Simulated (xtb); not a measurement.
C3H7O (SMILES CC(C)=[OH+]), charge +1, singlet, geometry from GFN2-xTB, atoms displaced at random by about 0.1 Å a coordinate. Base run: GFN2-xTB run with xtb 6.7.1.

xtb was given this input:
```
$ xtb mol.xyz --gfn 2 --chrg 1 --opt --json

# file mol.xyz
11

C      1.31365408    -0.31534876     0.44494382
C      0.04652248    -0.15096184     0.02182137
C     -1.19155419    -0.63215466     0.23868161
O      0.11474522     1.13193629    -0.84039601
H      1.13220701    -0.82019197     1.47470415
H      1.51579658    -1.15856741    -0.41084800
H      2.09507512     0.22932895     0.50070993
H     -2.03708866    -0.21897959    -0.31766310
H     -1.43319647    -0.22927642     1.36025457
H     -1.21804433    -1.56621919     0.44681117
H     -0.73031468     1.62051388    -0.84116824
```

Variants of this job, named by their change:

| change | ΔE vs base (kcal/mol) | optimiser steps |
|---|---|---|
| base | 0.000 | 14 |
| opt level = sloppy | 0.028 | 8 |
| opt level = lax | 0.016 | 9 |
| opt level = crude | 0.074 | 7 |
| alpb = thf | … | 15 |
| opt level = vtight | -0.002 | 18 |
| alpb = toluene | … | 15 |
| engine = inertial | 0.013 | - |
| opt level = loose | 0.016 | 9 |
| engine = lbfgs | 0.000 | - |

Task: Complete the blanks.

Result: 
- alpb = thf, ΔE vs base (kcal/mol): -57.80
- alpb = toluene, ΔE vs base (kcal/mol): -45.52
